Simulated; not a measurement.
Basis-set series for CH2ClNSi (`N#C[SiH2]Cl`). The species carries charge 0 and has multiplicity 1. The structure was optimised at the PBE0-D4/def2-TZVP level.

Cartesian coordinates in Å:
```
N 1.463 -1.719 0.948
C 0.792 -0.911 0.474
Si -0.266 0.381 -0.310
Cl -1.691 0.940 1.029
H -0.897 -0.219 -1.501
H 0.599 1.529 -0.640
```

```tsv
functional	basis	functions	energy (Eh)	HOMO (eV)	LUMO (eV)
PBE0-D4	def2-SVP	74	-843.09247	-9.53	-1.16
PBE0-D4	def2-QZVPP	314	-843.49227	-9.69	-1.45
ωB97M-V	def2-SVP	74	-843.40480	-11.71	0.99
ωB97M-V	def2-QZVPP	314	-843.80530	-11.93	0.47
```

Give the rows for def2-TZVPP. (Best estimate.)

The program gave:
```tsv
functional	basis	functions	energy (Eh)	HOMO (eV)	LUMO (eV)
PBE0-D4	def2-TZVPP	174	-843.46405	-9.66	-1.38
ωB97M-V	def2-TZVPP	174	-843.77900	-11.90	0.64
```

Positive LUMOs are unbound and depend on the basis.

Wall times of runs on this molecule (6 atoms): PBE0-D4/def2-SVP single point, 0.85 s; PBE0-D4/def2-TZVP vibrational analysis, 52 s. They ran on 2 threads (processor not recorded). The program was a development build.
